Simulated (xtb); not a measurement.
F3Gd, charge -1, singlet, geometry from GFN2-xTB of the parent state (such geometries of metal compounds can be far from the true shape) (a state made from the parent by changing its charge); GFN0-xTB in xtb 6.7.1.

Here is a job for xtb.
```
$ xtb mol.xyz --gfn 0 --chrg -1 --uhf 0 --json

# file mol.xyz
4

Gd     0.16090987    -0.19183516    -0.35220894
F     -1.72584718    -0.05273151     0.73507864
F     -0.65338502     1.74166647     0.24770069
F      1.23498424    -0.32477386     1.52181756
```

**Question.** Predict the main parts of the log of this xtb run.

**Answer.** 
```
   ID    Z sym.   atoms
    1   64 Gd     1
    2    9 F      2-4

           -------------------------------------------------
          |                Calculation Setup                |
           -------------------------------------------------

           -------------------------------------------------
          |                 G F N 0 - x T B                 |
           -------------------------------------------------

          ...................................................
          :                      SETUP                      :
          :.................................................:
          :  # basis functions                  22          :
          :  # atomic orbitals                  21          :
          :  # shells                            9          :
          :  # electrons                        25          :
          :  electronic temp.          300.0000000     K    :
          :  accuracy                    1.0000000          :
          :  -> integral cutoff          0.2500000E+02      :
          :  -> integral neglect         0.1000000E-07      :
          ...................................................

         :::::::::::::::::::::::::::::::::::::::::::::::::::::
         ::                     SUMMARY                     ::
         :::::::::::::::::::::::::::::::::::::::::::::::::::::
         :: total energy             -14.355529663405 Eh    ::
         :: gradient norm              0.041973973218 Eh/a0 ::
         :: HOMO-LUMO gap              0.223526354775 eV    ::
         ::.................................................::
         :: H0 energy                -13.134826415571 Eh    ::
         :: repulsion energy           0.004590014943 Eh    ::
         :: electrostat energy        -1.224626902331 Eh    ::
         :: -> Gsolv                   0.000000000000 Eh    ::
         ::    -> Gsasa                0.000000000000 Eh    ::
         ::    -> Gshift               0.000000000000 Eh    ::
         :: dispersion energy         -0.000666360446 Eh    ::
         :: short-range corr.          0.000000000000 Eh    ::
         :: add. restraining           0.000000000000 Eh    ::
         :: total charge              -1.000000000000 e     ::
         :::::::::::::::::::::::::::::::::::::::::::::::::::::

           -------------------------------------------------
          |                Property Printout                |
           -------------------------------------------------

    * Orbital Energies and Occupations

         #    Occupation            Energy/Eh            Energy/eV
      -------------------------------------------------------------
         1        2.0000           -0.8588949             -23.3717
         2        2.0000           -0.8025478             -21.8384
         3        2.0000           -0.7791017             -21.2004
         4        2.0000           -0.4488527             -12.2139
         5        2.0000           -0.4460533             -12.1377
         6        2.0000           -0.4420723             -12.0294
         7        2.0000           -0.4405737             -11.9886
         8        2.0000           -0.4403220             -11.9818
         9        2.0000           -0.4400815             -11.9752
        10        2.0000           -0.4392783             -11.9534
        11        2.0000           -0.4388186             -11.9409
        12        2.0000           -0.4306737             -11.7192
        13        0.9867           -0.3202599              -8.7147 (HOMO)
        14        0.0128           -0.3120455              -8.4912 (LUMO)
        15        0.0005           -0.3089338              -8.4065
        16                         -0.2588593              -7.0439
        17                         -0.2532062              -6.8901
        18                         -0.2452949              -6.6748
        19                          0.0382203               1.0400
        20                          0.1932842               5.2595
        21                          0.4051705              11.0253
      -------------------------------------------------------------
                  HL-Gap            0.0082144 Eh            0.2235 eV
             Fermi-level            0.0000000 Eh            0.0000 eV

     #   Z          covCN         q      C6AA      α(0)
     1  64 Gd       1.872     0.297   323.288    41.352
     2   9 F        0.627    -0.421    13.869     4.294
     3   9 F        0.627    -0.421    13.869     4.294
     4   9 F        0.624    -0.454    14.306     4.361

 Mol. C6AA /au·bohr⁶  :        789.361425
 Mol. C8AA /au·bohr⁸  :      81923.569724
 Mol. α(0) /au        :         54.300557

Wiberg/Mayer (AO) data.
largest (>0.10) Wiberg bond orders for each atom

 ---------------------------------------------------------------------------
     #   Z sym  total        # sym  WBO       # sym  WBO       # sym  WBO
 ---------------------------------------------------------------------------
     1  64 Gd   1.763 --     4 F    0.643     2 F    0.560     3 F    0.560
     2   9 F    0.583 --     1 Gd   0.560
     3   9 F    0.583 --     1 Gd   0.560
     4   9 F    0.659 --     1 Gd   0.643
 ---------------------------------------------------------------------------

Topologies differ in total number of bonds
Writing topology from bond orders to xtbtopo.mol

 dipole moment from electron density (au)
     X       Y       Z
   2.4639  -2.8888  -5.2141  total (Debye):   16.394

           -------------------------------------------------
          | TOTAL ENERGY              -14.355529663405 Eh   |
          | GRADIENT NORM               0.041973973218 Eh/α |
          | HOMO-LUMO GAP               0.223526354775 eV   |
           -------------------------------------------------

normal termination of xtb
```
